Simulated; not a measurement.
Species: Os2+. Configuration: [Xe] 4f14 5d6 (the NIST ground configuration). All-electron calculation, scalar-relativistic Kohn-Sham, PBE, spin-unpolarised, spherical densities, finite nucleus; Fermi nuclear charge, rms radius 5.4126 fm. Program: a radial shooting solver on a logarithmic mesh with Libxc functionals.

Local quantities along the radius. ELF = 1/(1 + alpha^2) is the electron localisation function; alpha = (tau - tau_W)/tau_unif compares the Pauli kinetic energy density with that of the uniform gas. tau is taken from the large components.

r (bohr)    ELF    alpha
0.001424  0.999  0.02532
0.001946  0.999  0.02868
0.002637  0.999  0.03408
0.003574  0.998  0.04322
0.004883  0.996  0.06010
0.006617  0.992  0.09222
0.00904   0.974   0.1638
0.01225   0.901   0.3306
0.01674   0.647   0.7382
0.02268   0.363    1.324
0.03099   0.393    1.243
0.042     0.651   0.7327
0.05692   0.736   0.5987
0.07776   0.497    1.007
0.1054    0.364    1.323
0.144     0.662   0.7149
0.1951    0.649   0.7359
0.2666    0.271    1.640
0.3613    0.595   0.8252
0.4936    0.690   0.6710
0.6689    0.397    1.233
0.9066    0.411    1.198
1.239     0.623   0.7779
1.679     0.451    1.103
2.293     0.182    2.117
3.108     0.047    4.504
4.246     0.004    14.87
5.754     0.000    96.25

On this mesh the ELF has minima near r = 0.026, 0.11, 0.27, 0.78 bohr, which separate the shells, and maxima near 0.057 (0.74), 0.17 (0.72), 0.42 (0.71), 1.2 (0.62).

The run behind this needed 0.21 s on one thread (processor not recorded).
